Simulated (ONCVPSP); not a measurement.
# Pseudopotentials across the periodic table

Generated with ld1.x 7.5 (TM, RRKJ, ultrasoft, PAW), atompaw 4.2 or ONCVPSP 4.0.1. The cutoff is in Ry: for ld1.x and atompaw files where the sum of valence levels is converged to 10 mRy in a Bessel basis, for ONCV files where the hardest occupied wave has 1 mHa per electron of residual kinetic energy. The error is the largest all-electron minus pseudo excitation energy over each file’s own test configurations (ionisations up to +4, promotions, holes and added fractions of an electron), all of which were solved. The labels leave out finer settings (local radius, basis sizes, second energies), which also bear on the numbers. Spin-polarised tests are not counted. The rows are a selection from randomly drawn settings: files with unsolved tests, undetermined cutoffs or missed reference levels are left out.

A true bound ghost makes a file unfit for plane-wave use even where its test errors are small: the radial tests pick states by their node count and pass the ghost by.

| element | potential | cutoff (Ry) | largest error (meV) | bound ghosts |
| --- | --- | --- | --- | --- |
| N | ONCV, LDA (Perdew-Wang 92), scalar-relativistic, rc 1.10/2.55/2.00 (spd), local smoothed, core correction no, reference 2s2 2p2.5, qcut 4.9/4.9/5.7, projectors 1/1/2 | 285 | +4109 | none |
| Mg | ONCV, PBE, scalar-relativistic, rc 1.15/1.15/1.00 (spd), local smoothed, core correction yes, reference 2s2 2p6 3s1.5, qcut 11/14.8/10.6, projectors 2/2/2 | 139 | -1.2 | none |
| Cu | ONCV, PBEsol, scalar-relativistic, rc 1.70/1.60/1.20 (spd), local smoothed, core correction no, reference 3d9 4s2, qcut 4.9/4.9/16, projectors 2/2/3 | 171 | -165 | s, p |
| Te | ONCV, PBEsol, scalar-relativistic, rc 1.75/1.75 (sp), local smoothed, core correction yes, reference 5s2 5p4, qcut 3.1/4.9, projectors 2/1 | 51 | -906 | none |
| Hg | ONCV, PBE, scalar-relativistic, rc 1.40/1.70/2.05 (spd), local smoothed, core correction yes, reference 5s2 5p6 5d10 6s0.5, qcut 8.5/7.8/8.5, projectors 2/3/2 | 57 | +4.7 | none |
| Ra | ONCV, PBE, fully relativistic, rc 3.00/2.70/2.85 (spd), local smoothed, core correction no, reference 6s2 6p6 7s1.75 7p0.25, qcut 4.6/3.9/3.3, projectors 2/2/1 | 12 | +1.0 | none |
| U | ONCV, PBE, scalar-relativistic, rc 2.65/2.80/3.60/1.50 (spdf), local smoothed, core correction yes, reference 5f2 6s2 6p6 6d2 7s2, qcut 5.1/6.2/4.5/9.4, projectors 2/3/2/2 | 81 | -94 | s |
| Lr | ONCV, PBEsol, scalar-relativistic, rc 1.85/1.70/2.95 (spd), local smoothed, core correction yes, reference 6s2 6p6 6d1 7s1, qcut 7.7/5.8/5.2, projectors 2/1/1 | 39 | -618 | none |

Problem. Fill in the row for Mg: ONCV, LDA (Perdew-Zunger), scalar-relativistic, rc 1.20/0.65 (sp), local smoothed, core correction yes, reference 2s2 2p6 3s2, qcut 7.5/19.1, projectors 2/2.

Solution. cutoff 276 Ry, largest error +48 meV, bound ghosts: none.

Problem. Fill in the row for Ce: ONCV, LDA (Perdew-Zunger), scalar-relativistic, rc 1.80/2.15/2.15/1.55 (spdf), local smoothed, core correction no, reference 4f1 5s2 5p6, qcut 3.8/6.2/4.2/10.7, projectors 2/2/3/2.

Solution. cutoff 99 Ry, largest error +23 meV, bound ghosts: s.

Timing: 10 timed runs behind this took 1.8 to 7.6 s of wall time each (median 4.8 s), on one thread (processor not recorded).
